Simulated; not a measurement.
Reactions of CH$_{5}$FO$_{2}$Si$_{2}$ (`O=C(O[SiH3])[SiH2]F`).

Program: an electronic-structure code. Geometries: PBE0-D4/def2-TZVP. ΔE: electronic, gas phase. CCSD(T)/CBS adds triple-zeta CCSD(T) − MP2 to the extrapolated MP2 energy (def2 sets, frozen cores). This one scheme is used for every species. def2 core potentials past Kr. For Se, Sn outer-core shells are correlated without core-valence functions, which leaves a few kJ/mol of doubt a bond. Scalar relativity is left out up to krypton. One conformer a species, not always the lowest.

```json
{"reaction": "`O=C(O[SiH3])[SiH2]F` + NH₃ → `NC(=O)[SiH2]F` + silanol", "CCSD/CBS(def2) (kJ/mol)": "-13", "CCSD(T)/CBS(def2) (kJ/mol)": "-11"}
{"reaction": "`O=C(O[SiH3])[SiH2]F` + isobutene → `C=C(C)[SiH2]F` + `CC(=O)O[SiH3]`", "CCSD/CBS(def2) (kJ/mol)": "-36", "CCSD(T)/CBS(def2) (kJ/mol)": "-34"}
{"reaction": "`O=C(O[SiH3])[SiH2]F` + `[OH][SnH2][Cl]` → `[OH][SnH]([Cl])[SiH2]F` + `O=CO[SiH3]`", "CCSD/CBS(def2) (kJ/mol)": "-34", "CCSD(T)/CBS(def2) (kJ/mol)": "-33"}
{"reaction": "`O=C(O[SiH3])[SiH2]F` + H₂Se → `O=C([SeH])O[SiH3]` + `F[SiH3]`", "CCSD/CBS(def2) (kJ/mol)": "13", "CCSD(T)/CBS(def2) (kJ/mol)": "11"}
{"reaction": "`O=C(O[SiH3])[SiH2]F` + `SS` → `F[SiH2]SS` + `O=CO[SiH3]`", "CCSD/CBS(def2) (kJ/mol)": "-78", "CCSD(T)/CBS(def2) (kJ/mol)": "-79"}
{"reaction": "`O=C(O[SiH3])[SiH2]F` + H₂ → `O=C[SiH2]F` + silanol", "CCSD/CBS(def2) (kJ/mol)": "10", "CCSD(T)/CBS(def2) (kJ/mol)": "18"}
{"reaction": "`O=C(O[SiH3])[SiH2]F` + `CO[SiH2]N` → `CO[SiH2]N[SiH2]F` + `O=CO[SiH3]`", "CCSD/CBS(def2) (kJ/mol)": "-95", "CCSD(T)/CBS(def2) (kJ/mol)": "-92"}
{"reaction": "`O=C(O[SiH3])[SiH2]F` + H₂ → `O=C([SiH3])O[SiH3]` + H–F", "CCSD/CBS(def2) (kJ/mol)": "107", "CCSD(T)/CBS(def2) (kJ/mol)": "108"}
{"reaction": "`O=C(O[SiH3])[SiH2]F` → `O=CO[SiH3]` + `F[SiH]`", "CCSD/CBS(def2) (kJ/mol)": "185", "CCSD(T)/CBS(def2) (kJ/mol)": "189"}
{"reaction": "`O=C(O[SiH3])[SiH2]F` + H₂S → `O=C(S)O[SiH3]` + `F[SiH3]`", "CCSD/CBS(def2) (kJ/mol)": "11", "CCSD(T)/CBS(def2) (kJ/mol)": "10"}
```

Largest T1 diagnostic: 0.016, for `O=C([SiH3])O[SiH3]`.

Wall-clock times of runs on species here (2 to 14 atoms): PBE0-D4/def2-TZVP relaxation (24 runs), 0.15 to 65 s each on 2 to 4 threads, plus one NVIDIA H100 GPU for 2 of the runs; PBE0-D4/def2-TZVP vibrational analysis (17 runs), 0.15 s to 3.2 min each on 2 to 4 threads. They ran on various AMD EPYC, Arm Neoverse and Intel Xeon processors (where recorded). Some hosts and some GPUs were shared, and the program was a development build.
